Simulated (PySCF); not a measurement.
**A fit for the $^{29}$Si shielding**

GIAO PBE0/pcSseg-1 on GFN2-xTB geometries (PySCF 2.14.0 with density-fitted response routines, gas phase, non-relativistic):

| SMILES | IAO charge (e) of Si | σ(Si) (ppm) |
| --- | --- | --- |
| C=CS[SiH2]C(F)(F)F | 0.672 | 382.3 |
| CCS[SiH2]C(F)(F)F | 0.661 | 382.2 |
| FC(F)(F)[SiH2]SC1CC1 | 0.662 | 383.7 |
| CCCS[SiH2]C(F)(F)F | 0.657 | 383.7 |
| CC(C)S[SiH2]C(F)(F)F | 0.649 | 392.2 |
| CS[SiH2]C(F)(F)F | 0.668 | 378.9 |

(1) Fit σ(Si) as a line in the IAO charge of Si. How well does it hold?

(2) A further member, `CC(C)(C)S[SiH2]C(F)(F)F`, has x = 0.651. What does the line predict, and what does the calculation give?

Results:

(1) σ = 687.8 − 459.5 x, with x in e; correlation -0.84, rms deviation 2.2 ppm, largest 3.3 ppm at `C=CS[SiH2]C(F)(F)F`. A charge says how many electrons sit at the atom, not how easily they circulate, so such a line holds only within like compounds.

(2) The line gives 388.7 ppm; the calculation 390.1 ppm, a difference of 1.4 ppm, within the usual scatter of the fit.

Timing: 7 timed runs behind this (PBE0/pcSseg-1 NMR shielding; inputs of 12 to 21 atoms) took 30 to 98 s of wall time each (median 67 s), on one thread of Arm Neoverse N1 or Intel Xeon at 2.5 GHz. The hosts were shared, so the times are rough.
